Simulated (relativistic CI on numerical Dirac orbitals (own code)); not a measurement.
# Slater and spin-orbit integrals, Ra V

These numbers are calculated, not measured: Dirac-Coulomb-Breit CI, KLI orbitals optimised for each configuration, model QED, valence Slater integrals scaled by 0.85, P86 correlation energy added to each configuration (own radial code, finite nucleus).

Slater integrals F^k, G^k are unscaled and averaged over j, outside the closed core [Xe] 4f14 5d10; ζ comes from projecting the Hamiltonian with its Breit term on Σ l·s of the shell.

- 6s²6p⁴: F^2(6p,6p) = 55633, ζ(6p) = 35987 cm⁻¹; <r>(6p) = 1.946, <r^2>(6p) = 4.228 (bohr units).
- 6s6p⁵: G^1(6s,6p) = 69710, ζ(6p) = 35618 cm⁻¹; <r>(6s) = 1.628, <r^2>(6s) = 2.954, <r>(6p) = 1.94, <r^2>(6p) = 4.204 (bohr units).
- 6s²6p³6d: F^2(6p,6p) = 55951, ζ(6p) = 36962, F^2(6p,6d) = 41821, G^1(6p,6d) = 44830, G^3(6p,6d) = 28726, ζ(6d) = 1961 cm⁻¹; <r>(6p) = 1.932, <r^2>(6p) = 4.172, <r>(6d) = 2.633, <r^2>(6d) = 7.756 (bohr units).

Averages of the first 10 configurations, taken without configuration mixing, which lowers the lowest level and can move excited configurations by several eV; other configurations of the list can lie among them:

| Configuration | Parity | States | Average energy above the lowest level (eV) |
| --- | --- | --- | --- |
| 6s²6p⁴ | even | 15 | 5.6 |
| 6s6p⁵ | odd | 12 | 27.3 |
| 6s²6p³6d | odd | 200 | 27.7 |
| 6p⁶ | even | 1 | 51.6 |
| 6s²6p³5f | even | 280 | 27.7 |
| 6s²6p³6f | even | 280 | 43.5 |
| 6s²6p³7s | odd | 40 | 29.9 |
| 6s6p⁴6d | even | 300 | 48.7 |
| 6s²6p³7p | even | 120 | 35.8 |
| 6s²6p²5f6d | odd | 2100 | 49.6 |

The run behind this needed 4.9 s on one thread of Arm Neoverse N1. The host was shared with other jobs.
